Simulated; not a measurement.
Reactions of F$_{2}$H$_{4}$O$_{2}$Si$_{2}$ (`O[SiH2][Si](O)(F)F`).

Computed with an electronic-structure code on PBE0-D4/def2-TZVP structures; ΔE is electronic, products minus reactants. CCSD(T)/CBS adds triple-zeta CCSD(T) − MP2 to the extrapolated MP2 energy (def2 sets, frozen cores). This one scheme is used for every species, atoms too. No spin–orbit coupling; open shells (•) take unrestricted orbitals. Spin–orbit coupling would lower the free atoms: a little for F. Bonds to Ga, Zn are less sure, by a few kJ/mol each and by 10 to 20 or more in all where they break to atoms, as the def2 sets lack core-valence functions. Scalar relativity is left out up to krypton. Each species was taken in one conformer, which may not be the lowest. Close contacts that the SMILES don't draw, and that count in the energies: Ga···O 2.24 Å in `O[SiH2][CH2][GaH2]`.

**Question.** Order these by ΔE at CCSD(T)/CBS, lowest first. (Estimate.)
A. `O[SiH2][Si](O)(F)F` + `N[SiH2]N` → `N[SiH2]N[SiH2]O` + `O[SiH](F)F`
B. `O[SiH2][Si](O)(F)F` + F• → `O[SiH][Si](O)(F)F`• + H–F
C. `O[SiH2][Si](O)(F)F` + `[CH3][Zn][CH2]S` → `O[SiH2][SiH](O)F` + `[CH3][Zn][CH](F)S`
D. `O[SiH2][Si](O)(F)F` + `[NH2][GaH][O][SiH3]` → `[NH2][GaH][O][SiH2]O` + `O[Si](F)(F)[SiH3]`
E. `O[SiH2][Si](O)(F)F` + `C[SiH](Cl)CCl` → `O[Si](F)(F)CCl` + `C[SiH](Cl)[SiH2]O`
F. `O[SiH2][Si](O)(F)F` + `[CH3][AlH][OH]` → `[CH3][AlH][O][SiH2]O` + `O[SiH](F)F`
G. `O[SiH2][Si](O)(F)F` + `CO[CH2][GaH2]` → `CO[Si](O)(F)F` + `O[SiH2][CH2][GaH2]`
H. `O[SiH2][Si](O)(F)F` + `OCO` → `OCO[SiH2]O` + `O[SiH](F)F`

**Answer.** G (-279.4 kJ/mol), B (-198.8 kJ/mol), F (-156.5 kJ/mol), H (-133.0 kJ/mol), A (-99.9 kJ/mol), D (-42.0 kJ/mol), E (-6.7 kJ/mol), C (+252.7 kJ/mol).

Largest T1 diagnostic: 0.014, for `O[SiH][Si](O)(F)F`•.

Wall times of runs on species here (2 to 13 atoms): PBE0-D4/def2-TZVP relaxation (22 runs), 0.76 s to 2.5 min each on 2 to 4 threads, plus one NVIDIA H100 GPU for 3 of the runs; PBE0-D4/def2-TZVP vibrational analysis (13 runs), 1.2 s to 2.5 min each on 2 to 4 threads, plus one NVIDIA H100 GPU for 2 of the runs. They ran on various AMD EPYC, Arm Neoverse and Intel Xeon processors (where recorded). Some hosts and some GPUs were shared, so the times are rough. The program was a development build.
